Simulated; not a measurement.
Reactions of `N#[C][Ge]([F])([F])[F]`.

Program: an electronic-structure code. Geometries: PBE0-D4/def2-TZVP. ΔE: electronic, gas phase. CBS: MP2 limit from def2 TZ/QZ plus the TZ coupled-cluster correction, frozen cores. This one scheme is used for every species. DFT in def2-TZVPP. def2 core potentials past Kr. For Ga, Ge, In, Sn outer-core shells are correlated without core-valence functions, which leaves a few kJ/mol of doubt a bond. Scalar relativity is left out up to krypton. One conformer a species, not always the lowest.

```
                                                                                               reaction  CCSD(T)/CBS(def2) (kcal/mol)
                                       `N#[C][Ge]([F])([F])[F]` + HCl → `[F][Ge]([F])([F])[Cl]` + `C#N`                         -16.2
                                       `N#[C][Ge]([F])([F])[F]` + `C=N` → `C=NC#N` + `[F][GeH]([F])[F]`                             ?
                      `N#[C][Ge]([F])([F])[F]` + `[OH][SnH3]` → `[OH][Ge]([F])([F])[F]` + `N#[C][SnH3]`                         -14.4
`N#[C][Ge]([F])([F])[F]` + `[CH3][Ga]([CH3])[C]#N` → `N#[C][Ge]([F])([F])[C]#N` + `[CH3][Ga]([CH3])[F]`                           3.6
                      `N#[C][Ge]([F])([F])[F]` + `N#C[S][GeH3]` → `[F][Ge]([F])([F])[GeH3]` + `N#CSC#N`                          16.8
                    `N#[C][Ge]([F])([F])[F]` + `C[SiH](O)F` → `[CH3][Ge]([F])([F])[C]#N` + `O[SiH](F)F`                         -29.2
           `N#[C][Ge]([F])([F])[F]` + `C=C[Si](C)(F)Cl` → `C=[CH][Ge]([F])([F])[F]` + `C[Si](F)(Cl)C#N`                         -10.9
      `N#[C][Ge]([F])([F])[F]` + `C[O][In]([Cl])[Cl]` → `C[O][Ge]([F])([F])[F]` + `N#[C][In]([Cl])[Cl]`                             ?
                                       `N#[C][Ge]([F])([F])[F]` + H₂O → `[OH][Ge]([F])([F])[F]` + `C#N`                             ?
                                      `N#[C][Ge]([F])([F])[F]` + NH₃ → `[NH2][Ge]([F])([F])[F]` + `C#N`                          -8.5
```

**Question.** Fill in the missing values. (An estimate is asked.)

**Answer.** The program gave: `N#[C][Ge]([F])([F])[F]` + `C=N` → `C=NC#N` + `[F][GeH]([F])[F]`: +7.8 kcal/mol; `N#[C][Ge]([F])([F])[F]` + `C[O][In]([Cl])[Cl]` → `C[O][Ge]([F])([F])[F]` + `N#[C][In]([Cl])[Cl]`: -12.2 kcal/mol; `N#[C][Ge]([F])([F])[F]` + H₂O → `[OH][Ge]([F])([F])[F]` + `C#N`: -10.4 kcal/mol.

Largest T1 diagnostic: 0.016, for `C=NC#N`.

Wall-clock times of runs on species here (2 to 12 atoms): PBE0-D4/def2-TZVPP single point (28 runs), 0.2 to 24 s each on 2 to 4 threads, plus one NVIDIA H100 GPU for one of the runs; PBE0-D4/def2-TZVP relaxation (28 runs), 0.65 s to 2.1 min each on 2 to 4 threads, plus one NVIDIA H100 GPU for 4 of the runs; CCSD(T)/def2-TZVPP single point (28 runs), 0.25 s to 5.5 min each on 2 to 4 threads, plus one NVIDIA H100 GPU for 6 of the runs; PBE0-D4/def2-TZVP vibrational analysis (26 runs), 0.8 s to 3.1 min each on 2 to 4 threads, plus one NVIDIA H100 GPU for 2 of the runs. They ran on various AMD EPYC, Arm Neoverse and Intel Xeon processors (where recorded). Some hosts and some GPUs were shared, so the times are rough. The program was a development build.
